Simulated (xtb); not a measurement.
CH5AsGa (SMILES [CH3][Ga+][AsH2]), charge +1, singlet, geometry from GFN2-xTB (such geometries of metal compounds can be far from the true shape), atoms displaced at random by about 0.06 Å a coordinate; xtb 6.7.1 with GFN2-xTB.

This input is right and runs as meant.

The xtb input:
```
$ xtb mol.xyz --gfn 2 --chrg 1 --uhf 0 --ohess --json

# file mol.xyz
8

Ga    -0.18059502     0.83035036    -0.62646404
C     -0.85887196     2.33801452    -1.73210237
H     -1.71424586     2.71596941    -1.21466231
H     -1.16198666     1.88336825    -2.77478574
H      0.11280604     3.03684584    -1.84353468
As     0.51210585    -1.22650732     0.97448781
H     -0.49068991    -2.22196297     0.16064739
H     -0.74103582    -0.81992841     1.78915855
```

It converges to -7.81920 Eh.

Edit:
```diff
-$ xtb mol.xyz --gfn 2 --chrg 1 --uhf 0 --ohess --json
+$ xtb mol.xyz --gfn 3 --chrg 1 --uhf 0 --ohess --json
```

Task: What happens when this is run?

Result: --gfn 3 names no method. The program accepts it and gives the same energy as the correct input, -7.81920 Eh, so here the slip does no harm.

Edit:
```diff
-$ xtb mol.xyz --gfn 2 --chrg 1 --uhf 0 --ohess --json
+$ xtb mol.xyz --gfn 2 --chrg 1 --uhf 0 --ohess --gnf2 --json
```

Task: What does the program do after this edit?

Result: An option is misspelt. The program ignores the option; the run is otherwise unchanged.

Edit:
```diff
-$ xtb mol.xyz --gfn 2 --chrg 1 --uhf 0 --ohess --json
+$ xtb mol.xyz --gfn 2 --chrg 1 --uhf 0 --hess --json
```

Task: Predict the outcome of the edited job.

Result: --hess was run on a geometry that wasn't optimised. The run ends without an error, but with the wrong result: -7.79913 Eh against -7.81920 Eh for the correct input (12.59 kcal/mol). Signs: gap 2.53 eV in place of 2.82 eV; gradient norm 0.099 Eh/bohr in place of 0.001 Eh/bohr.
